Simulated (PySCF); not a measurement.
ClGe, charge +1, singlet, geometry from GFN2-xTB (a state made from the parent by changing its charge). Base run: SCAN/STO-3G (PySCF).

PySCF was given this input:
```python
from pyscf import gto, scf, dft

mol = gto.Mole()
mol.atom = '''
    Cl   -0.000000   -0.000000   -1.317027
    Ge    0.000000    0.000000    0.699671
'''
mol.basis = 'sto-3g'
mol.charge = 1
mol.spin = 0
mol.verbose = 4
mol.build()

mf = dft.RKS(mol)
mf.xc = 'scan'
mf.kernel()
```

Variants of this job, named by their change:

```json
[
 {"change": "base", "ΔE vs base (mEh)": "0.000", "grid points": "39520", "electrons on the grid": "48.00000"},
 {"change": "grids.level = 2", "ΔE vs base (mEh)": "25.119", "grid points": "24784", "electrons on the grid": "47.99999"},
 {"change": "grids.atom_grid = (30, 110)", "ΔE vs base (mEh)": "86.337", "grid points": "4872", "electrons on the grid": "48.00047"},
 {"change": "grids.prune = off", "ΔE vs base (mEh)": "-0.001", "grid points": "73784", "electrons on the grid": "48.00000"},
 {"change": "grids.radi_method = gauss_chebyshev", "ΔE vs base (mEh)": "-55.638", "grid points": "38920", "electrons on the grid": "48.00000"},
 {"change": "grids.level = 0", "ΔE vs base (mEh)": "21.748", "grid points": "4072", "electrons on the grid": "48.00478"},
 {"change": "grids.becke_scheme = stratmann", "ΔE vs base (mEh)": "0.006", "grid points": "39520", "electrons on the grid": "48.00000"},
 {"change": "grids.atom_grid = (99, 590)", "ΔE vs base (mEh)": "-17.205", "grid points": "58392", "electrons on the grid": "48.00000"},
 {"change": "grids.level = 1", "ΔE vs base (mEh)": "42.901", "grid points": "13736", "electrons on the grid": "48.00003"},
 {"change": "grids.atom_grid = (75, 302)", "ΔE vs base (mEh)": "30.241", "grid points": "26688", "electrons on the grid": "47.99999"},
 {"change": "grids.radi_method = delley", "ΔE vs base (mEh)": "-25.565", "grid points": "39920", "electrons on the grid": "48.00000"}
]
```
